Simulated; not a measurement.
Cf3+, 95 electrons, occupied as [Hg] 5f9 6p5 6f1 (not the ground configuration).

Method: scalar-relativistic Kohn-Sham, Wu-Cohen GGA, spin-polarised, spherical densities, point nucleus; open shells are filled with parallel spins first (spin-orbit coupling, left out, can overturn this in heavy ions); computed with a radial shooting solver on a logarithmic mesh with Libxc functionals.

Energy parts (eV):
total: -896363.79
kinetic: 1088760.90
electron-nucleus: -2297734.03
Hartree: 326956.20
exchange-correlation: -14346.86

Orbitals (lengths in bohr, moments of r in powers of bohr; r(max) is where P^2 peaks):
orbital,occ.,eigenvalue (eV),<1/r>,<r^2>,r(max)
1s up,1,-135863.6,139.0,0.0002169,0.007185
1s down,1,-135863.5,139.0,0.0002169,0.007185
2s up,1,-26066.36,32.75,0.003216,0.04361
2s down,1,-26066.31,32.75,0.003216,0.04361
2p up,3,-21104.41,26.21,0.002992,0.03806
2p down,3,-21104.35,26.21,0.002992,0.03806
3s up,1,-6739.430,11.98,0.02064,0.1241
3s down,1,-6738.717,11.98,0.02064,0.1240
3p up,3,-5383.914,10.16,0.02279,0.1286
3p down,3,-5383.159,10.16,0.02279,0.1286
3d up,5,-4329.981,9.354,0.01909,0.1055
3d down,5,-4329.376,9.355,0.01908,0.1055
4s up,1,-1806.003,5.244,0.09396,0.2754
4s down,1,-1805.505,5.243,0.09397,0.2754
4p up,3,-1364.927,4.520,0.1119,0.2978
4p down,3,-1364.497,4.520,0.1119,0.2978
4d up,5,-963.7857,4.079,0.1212,0.3003
4d down,5,-963.3090,4.080,0.1211,0.3003
4f up,7,-553.0178,3.741,0.1159,0.2576
4f down,7,-552.3047,3.741,0.1158,0.2577
5s up,1,-441.0105,2.412,0.3877,0.5631
5s down,1,-438.7955,2.418,0.3863,0.5624
5p up,3,-300.8637,2.053,0.4996,0.6299
5p down,3,-298.0645,2.059,0.4975,0.6289
5d up,5,-165.1480,1.722,0.6769,0.7041
5d down,5,-161.8649,1.728,0.6738,0.7024
5f up,7,-41.5362,1.197,1.437,0.8644
5f down,2,-38.0394,1.191,1.474,0.8617
6s up,1,-93.4183,1.042,1.809,1.177
6s down,1,-89.9825,1.036,1.828,1.178
6p up,3,-59.0773,0.8285,2.720,1.410
6p down,2,-56.1945,0.8183,2.780,1.418
6d up,0,-28.8131,0.5774,5.437,1.888
6d down,0,-26.8725,0.5624,5.671,1.919
6f up,1,-11.8268,0.2761,21.79,4.044
7s up,0,-27.7667,0.4421,9.262,2.644
7s down,0,-26.3536,0.4383,9.320,2.692

The highest occupied level is 6f up at -11.827 eV. The configuration is held as typed, so some empty levels lie below it. The density falls to 0.001 e/bohr^3 at r = 4.61 bohr. Summed over all electrons, <r^2> = 66.76 bohr^2, which gives a Langevin (diamagnetic) susceptibility term of -52.9 x 10^-6 cm^3/mol.

Timing: the calculation behind this took 0.43 s of wall time on one thread (processor not recorded).
